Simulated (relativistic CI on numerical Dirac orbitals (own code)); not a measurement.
# Inner-shell lines of Ru XVI

These numbers are calculated, not measured: Dirac-Coulomb-Breit CI, separate exchange-only KLI orbitals for each configuration, QED by a radiative potential, unscaled Slater integrals (own radial code, finite nucleus).

CI space (outside the closed core 2s2 2p6 3s2 3p6 3d10): 1s2 4s, 1s 4s 4p, 1s 4s 5p, 1s 4p 5p, 1s2 4p, 1s 4p2. Levels of other configurations are missing.

The table holds the strongest lines. The upper levels have an inner-shell vacancy. Auger decay, open to those above the ionisation limit, is not computed, and radiative decays to configurations outside the model are missing too. Absolute energies can be off by a few tenths of a per cent, and with unscaled integrals term splittings come out 10 to 25 % too wide, so close lines can change order. LS names give the leading component, which can be well under half, for lower levels too. Brackets number the levels in order of energy.

```
   λ (Å)                  Upper               Lower   A (s⁻¹)  gA (s⁻¹)
0.559881   1s 4s 4p 2P°_1/2 [6]   1s2 4s 2S_1/2 [1]  7.96e+13  1.59e+14
0.559847     1s 4p2 2P_1/2 [13]  1s2 4p 2P°_3/2 [3]  4.68e+13  9.35e+13
0.559836     1s 4p2 4P_1/2 [11]  1s2 4p 2P°_1/2 [2]  4.20e+13  8.40e+13
0.559832     1s 4p2 4P_5/2 [14]  1s2 4p 2P°_3/2 [3]  2.26e+13  1.36e+14
0.559801     1s 4p2 2P_3/2 [15]  1s2 4p 2P°_3/2 [3]  5.30e+13  2.12e+14
0.559771   1s 4s 4p 2P°_3/2 [8]   1s2 4s 2S_1/2 [1]  1.04e+14  4.16e+14
0.559714     1s 4p2 2P_1/2 [13]  1s2 4p 2P°_1/2 [2]  1.15e+14  2.30e+14
0.559684     1s 4p2 2D_5/2 [16]  1s2 4p 2P°_3/2 [3]  4.60e+13  2.76e+14
0.559668     1s 4p2 2P_3/2 [15]  1s2 4p 2P°_1/2 [2]  8.56e+13  3.42e+14
0.559663     1s 4p2 2D_3/2 [17]  1s2 4p 2P°_3/2 [3]  1.15e+14  4.60e+14
0.559547     1s 4p2 2S_1/2 [18]  1s2 4p 2P°_3/2 [3]  6.63e+13  1.33e+14
0.559527   1s 4s 4p 2P°_1/2 [9]   1s2 4s 2S_1/2 [1]  5.00e+13  1.00e+14
0.559526  1s 4s 4p 2P°_3/2 [10]   1s2 4s 2S_1/2 [1]  1.89e+13  7.55e+13
0.555948   1s 4p 5p 2D_3/2 [37]  1s2 4p 2P°_3/2 [3]  2.25e+13  9.00e+13
0.555933   1s 4p 5p 2P_1/2 [31]  1s2 4p 2P°_1/2 [2]  4.48e+13  8.96e+13
0.555932  1s 4s 5p 2P°_3/2 [23]   1s2 4s 2S_1/2 [1]  4.03e+13  1.61e+14
0.555926   1s 4p 5p 2D_3/2 [32]  1s2 4p 2P°_1/2 [2]  4.17e+13  1.67e+14
0.555919   1s 4p 5p 2D_5/2 [39]  1s2 4p 2P°_3/2 [3]  4.43e+13  2.66e+14
0.555909   1s 4p 5p 2S_1/2 [40]  1s2 4p 2P°_3/2 [3]  4.32e+13  8.64e+13
0.555876   1s 4p 5p 2D_3/2 [42]  1s2 4p 2P°_3/2 [3]  2.15e+13  8.60e+13
```

Timing: the run behind this took 0.38 s (wall time) on one thread (processor not recorded).
